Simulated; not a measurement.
The numbers below are computed, except where a source is named.
All-electron atom: N4+ in [He] 2s1.

Code: a radial shooting solver on a logarithmic mesh with Libxc functionals. Model: Dirac Kohn-Sham, HCTH/407, spin-unpolarised, spherical densities, finite nucleus; Fermi nuclear charge, rms radius 2.5582 fm.

Energy parts (eV):
| part | energy |
|---|---|
| total | -1314.955 |
| kinetic | 1312.756 |
| electron-nucleus | -2803.095 |
| Hartree | 301.479 |
| exchange-correlation | -126.095 |

Orbitals (lengths in bohr, moments of r in powers of bohr; <r^-3> diverges for s and p1/2; r(90%) holds 90 % of the orbital's charge):
1s1/2: occ. 2; eigenvalue (eV) -480.3882; r(90%) 0.407; <1/r> 6.670; small-component weight 5.92e-04
2s1/2: occ. 1; eigenvalue (eV) -87.5512; r(90%) 1.62; <1/r> 1.375; small-component weight 9.98e-05
2p1/2: occ. 0; eigenvalue (eV) -77.1215; r(90%) 1.57; <1/r> 1.306; small-component weight 9.09e-05
2p3/2: occ. 0; eigenvalue (eV) -77.0789; r(90%) 1.57; <r^-3> 6.479; <1/r> 1.305; small-component weight 9.09e-05

The highest occupied level is 2s1/2 at -87.551 eV. The density falls to 0.001 e/bohr^3 at r = 2.16 bohr. Summed over all electrons, <r^2> = 1.449 bohr^2, which gives a Langevin (diamagnetic) susceptibility term of -1.15 x 10^-6 cm^3/mol. The electron density at the nucleus is 209.6 e/bohr^3. For comparison, the ionisation energy in NIST's Atomic Spectra Database is 97.890 eV (measured). In exact Kohn-Sham theory the highest level is minus the ionisation energy, but local and semilocal functionals leave it too shallow, through self-interaction and a potential that decays too fast; potentials with the right tail come closer.

Beside tabulated values, note that spin-unpolarised runs miss the spin-polarisation part of the exchange energy of open shells.

The run behind this took 0.08 s of wall time on one thread (processor not recorded).
